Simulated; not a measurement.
Question: The mean radii <r> (bohr) of the occupied orbitals of an atom or ion are listed with their occupations. Method: scalar-relativistic Kohn-Sham, BLYP, spin-polarised, spherical densities, finite nucleus; Fermi nuclear charge, rms radius of each element as measured or else 0.836 A^(1/3) + 0.57 fm; computed with a radial shooting solver on a logarithmic mesh with Libxc functionals.

orbital  occ.      <r>
1s down     1  0.01344
1s up       1  0.01344
2s up       1  0.05639
2s down     1  0.05639
2p up       3  0.05268
2p down     3  0.05267
3s up       1   0.1450
3s down     1   0.1449
3p up       3   0.1492
3p down     3   0.1491
3d up       5   0.1357
3d down     5   0.1355
4s up       1   0.3031
4s down     1   0.3035
4p up       3   0.3220
4p down     3   0.3225
4d up       5   0.3256
4d down     5   0.3263
4f up       6   0.3052

Name the element and its charge. Open shells, if any, are filled with parallel spins first.

Answer: Z = 93, neptunium, charge +41: Np41+ in [Kr] 4d10 4f6. The 1s radius gives Z: for a bare nucleus <r> = (2 gamma + 1)/(2Z) with gamma = sqrt(1 - (Z/c)^2), 0.01327 bohr for Z = 93, and screening makes it slightly larger (0.01344 here). The occupations add up to 52, and the charge is Z minus that.

The run behind this took 0.24 s on one thread (processor not recorded).
